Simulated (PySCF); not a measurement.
Order these species by their calculated properties.

Species are written as SMILES; each is one conformer at its optimised geometry, gas phase (atoms past krypton carry core potentials, spin–orbit coupling is left out). Electronic properties by PySCF.

Dipoles, sizes and rotational constants follow the conformer. The torsions of the flexible species, by atom-mapped SMILES:
- `[CH3:1][S:2][GeH2:3][PH2:4]`: C1–S2–Ge3–P4 -179°, H–P4–Ge3–S2 -170°, H–P4–Ge3–S2 -76°

The conformers of `N#C[C@]1(C(F)F)CO[SiH2]C1`, `FC1CCCCC1` and `N#C[Si@@H]1C[C@@H](F)OC[C@H]1F` aren't listed.

(1) Rank by lowest triplet excitation (Tamm–Dancoff), lowest first (TDA B3LYP/def2-SVPD at PBE0-D3(BJ)/def2-SVP geometries).
A. `FC1CCCCC1`
B. `[CH3][GeH2][F]`
C. `[H][Zr]([H])([H])[H]`
D. `N#C[C@]1(C(F)F)CO[SiH2]C1`

(2) Give the two extremes of that set in kJ/mol.

(3) Rank by HOMO–LUMO gap, highest first (B3LYP/def2-SVPD at PBE0-D3(BJ)/def2-SVP geometries).
A. `[GeH2]([F])[CH3]`
B. `N#C[Si@@H]1C[C@@H](F)OC[C@H]1F`
C. `FC1CCCCC1`
D. `N#C[C@]1(C(F)F)CO[SiH2]C1`
E. `C[S][GeH2][PH2]`

(4) By how much do the two ends of that ranking differ?

(5) Rank by lowest singlet excitation, lowest first (TDDFT B3LYP/def2-SVPD at PBE0-D3(BJ)/def2-SVP geometries).
A. `[H][Zr]([H])([H])[H]`
B. `[Si@@H]1([C@@H](CO[C@H](F)C1)F)C#N`
C. `FC1CCCCC1`
D. `N#C[C@]1(C(F)F)CO[SiH2]C1`
E. `[H][Ge]([H])([CH3])[F]`
F. `C[S][GeH2][PH2]`

(6) Rank by vertical ionisation energy, highest first (ΔSCF B3LYP/def2-SVPD at PBE0-D3(BJ)/def2-SVP geometries).
A. `C[S][GeH2][PH2]`
B. `N#C[C@]1(C(F)F)CO[SiH2]C1`
C. `[H][Zr]([H])([H])[H]`
D. `[GeH2]([F])[CH3]`

(7) Give the two extremes of that set in kJ/mol.

(8) Rank by static isotropic polarisability, lowest first (B3LYP/def2-SVPD at PBE0-D3(BJ)/def2-SVP geometries).
A. `FC1CCCCC1`
B. `N#C[C@]1(C(F)F)CO[SiH2]C1`
C. `C1O[C@@H](C[Si@@H](C#N)[C@@H]1F)F`
D. `C[S][GeH2][PH2]`
E. `[H][Zr]([H])([H])[H]`
F. `[CH3][GeH2][F]`

Results:

(1) C (3.65 eV), D (6.22 eV), B (7.29 eV), A (7.63 eV).

(2) `[H][Zr]([H])([H])[H]`: 353 kJ/mol; `FC1CCCCC1`: 736 kJ/mol.

(3) A (8.83 eV), C (8.66 eV), D (7.83 eV), B (7.23 eV), E (6.04 eV).

(4) By 2.79 eV, between `[H][Ge]([H])([CH3])[F]` and `C[S][GeH2][PH2]`.

(5) A (3.94 eV), F (5.01 eV), B (6.36 eV), D (6.73 eV), E (7.62 eV), C (7.77 eV).

(6) D (11.42 eV), C (10.71 eV), B (10.47 eV), A (8.83 eV).

(7) `C[S][GeH2][PH2]`: 852 kJ/mol; `[H][Ge]([H])([CH3])[F]`: 1102 kJ/mol.

(8) F (44.2 au), E (53.6 au), A (70.5 au), B (88.5 au), C (90.2 au), D (97.6 au).

Cost: 6 timed runs behind this (TDDFT B3LYP/def2-SVPD; inputs of 5 to 18 atoms) took 5.4 s to 10 min of wall time each (median 2.8 min), on one thread of various Arm Neoverse and Intel Xeon processors (where recorded). Some hosts were shared, so the times are rough.
